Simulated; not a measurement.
Species: neutral gold. Configuration: [Xe] 4f14 5d10 6s1. All-electron calculation, scalar-relativistic Kohn-Sham, TASK exchange with Perdew-Wang LDA correlation, spin-polarised, spherical densities, finite nucleus; open shells are filled with parallel spins first (spin-orbit coupling, left out, can overturn this in heavy ions); meta-GGA in the generalised Kohn-Sham scheme; Fermi nuclear charge, rms radius 5.4371 fm. Program: a radial shooting solver on a logarithmic mesh with Libxc functionals.

Normalised radial functions P(r) = r R(r), r in bohr:

| r | 4f down | 5d up | 6s up |
|---|---|---|---|
| 0.0007405 | 0.0000 | 0.0000 | 0.0208 |
| 0.001004 | 0.0000 | 0.0000 | 0.0260 |
| 0.00136 | 0.0000 | 0.0000 | 0.0323 |
| 0.001858 | 0.0000 | 0.0000 | 0.0397 |
| 0.002518 | 0.0000 | 0.0001 | 0.0478 |
| 0.003413 | 0.0000 | 0.0002 | 0.0560 |
| 0.004625 | 0.0000 | 0.0005 | 0.0633 |
| 0.006268 | 0.0000 | 0.0011 | 0.0676 |
| 0.008496 | 0.0001 | 0.0024 | 0.0661 |
| 0.01161 | 0.0002 | 0.0053 | 0.0543 |
| 0.01573 | 0.0007 | 0.0115 | 0.0290 |
| 0.02132 | 0.0021 | 0.0239 | -0.0109 |
| 0.02889 | 0.0060 | 0.0475 | -0.0594 |
| 0.03916 | 0.0165 | 0.0885 | -0.0982 |
| 0.05307 | 0.0430 | 0.1506 | -0.0978 |
| 0.07192 | 0.1044 | 0.2252 | -0.0339 |
| 0.09825 | 0.2364 | 0.2779 | 0.0795 |
| 0.1332 | 0.4678 | 0.2397 | 0.1490 |
| 0.1805 | 0.8063 | 0.0575 | 0.0749 |
| 0.2446 | 1.1790 | -0.2233 | -0.1165 |
| 0.3315 | 1.4296 | -0.4102 | -0.2112 |
| 0.4492 | 1.4020 | -0.2897 | -0.0345 |
| 0.6137 | 1.0842 | 0.1469 | 0.2605 |
| 0.8318 | 0.6621 | 0.6162 | 0.3008 |
| 1.127 | 0.3101 | 0.8497 | -0.0139 |
| 1.528 | 0.1066 | 0.7867 | -0.4343 |
| 2.07 | 0.0258 | 0.5649 | -0.6686 |
| 2.806 | 0.0040 | 0.3308 | -0.6308 |
| 3.834 | 0.0003 | 0.1506 | -0.4015 |
| 5.195 | 0.0000 | 0.0517 | -0.1734 |
| 7.041 | 0.0000 | 0.0123 | -0.0504 |
| 9.543 | 0.0000 | 0.0018 | -0.0089 |

4f down: eigenvalue -82.169 eV, 0 radial nodes, <r> = 0.499 bohr, 90 % of the charge inside 0.801 bohr. 5d up: eigenvalue -7.175 eV, 2 radial nodes at r = 0.193, 0.560 bohr, <r> = 1.62 bohr, 90 % of the charge inside 2.59 bohr. 6s up: eigenvalue -6.801 eV, 5 radial nodes at r = 0.0198, 0.0795, 0.205, 0.465, 1.12 bohr, <r> = 2.73 bohr, 90 % of the charge inside 4.05 bohr.

Empty levels of this run are not shown, since the potential may be unsettled where no density lies.

Run time: the run behind this took 0.4 s of wall time on one thread of Arm Neoverse N1. The host was shared with other jobs.
